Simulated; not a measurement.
One composition, many first guesses: Ge2H3Si. Multiplicity 2 throughout.

The numbers are results of PBE0/def2-TZVP, unrestricted, not measurements.

|  | start | first stationary point | final structure | point group | ΔE (kcal/mol) |
|---|---|---|---|---|---|
| A | [H][Ge@SP1]1=[Si][GeH2]1 | minimum | same bonds | C1 | 13.7 |
| B | [H][Ge@SP1]1=[Ge][SiH2]1 | minimum | same bonds | C1 | 0.0 |
| C | [SiH]1=[Ge][GeH2]1 | minimum | same bonds | C1 | 6.3 |
| D | [H][Ge@SP3]1=[SiH][GeH]1 | minimum | same bonds | Cs | 16.7 |

ΔE is the electronic energy of the final structure above the lowest one found. Bonds are judged by distance (1.2 times the sum of covalent radii, 1.32 for bridging hydrogen, 1.5 where pieces are held stiffly; atoms across a flat four-ring of two O, N, S or halogen bridges, and doubly bridged s-block atoms, are not joined). An optimiser finds the nearest stationary point, so a lower structure may exist. Each isomer stands in the conformation that its start led to.
